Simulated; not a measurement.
Isolated molecules relaxed with PBE0-D4/def2-TZVP; ΔE leaves out vibrations. CCSD(T)/CBS adds triple-zeta CCSD(T) − MP2 to the extrapolated MP2 energy (def2 sets, frozen cores). Functionals use def2-TZVPP. Elements past krypton have def2 core potentials. For Hf outer-core shells are correlated without core-valence functions, which leaves a few kJ/mol of doubt a bond. One conformer a species, not always the lowest.

Consider the redistribution: `CC[N](C)[Hf]([F])([F])[F]` + `[NH2][Al]([Cl])[Cl]` → `[NH2][Hf]([F])([F])[F]` + `CC[N](C)[Al]([Cl])[Cl]`.

```tsv
level	ΔE (kJ/mol)
PBE0-D4	5.5
PBE0	7.1
SCS-MP2/def2-TZVPP	10.9
CCSD/def2-TZVPP	10.0
CCSD(T)/def2-TZVPP	10.5
HF/def2-QZVPP	6.6
SCS-MP2/def2-QZVPP	9.2
HF/CBS(def2)	6.6
```

(1) What does CCSD(T)/CBS give? (Best estimate.)

Largest T1 diagnostic among the species: 0.016.

Results:

(1) The program gave: +7.6 kJ/mol. The listed levels differ from it by -2.1, -0.5, 3.3, 2.4, 2.9, -1.0, 1.6, -1.0 kJ/mol.

In def2-TZVPP, CCSD(T) changes the Hartree–Fock value by +3.6 kJ/mol (the triples alone add +0.5 kJ/mol) and MP2 changes it by +4.9 kJ/mol.

CCSD(T)/CBS has its own doubt, a few kJ/mol and more with outer-core shells, so smaller differences from it don't rank the levels.

Wall-clock times of runs on species here: PBE0-D4/def2-TZVP vibrational analysis (3 runs), 55 s to 3.3 min each. They ran on 2 to 4 threads of AMD EPYC 7R13 or Arm Neoverse V1 (where recorded), plus one NVIDIA H100 GPU for one of the runs. Some shared hosts and GPUs; development build.
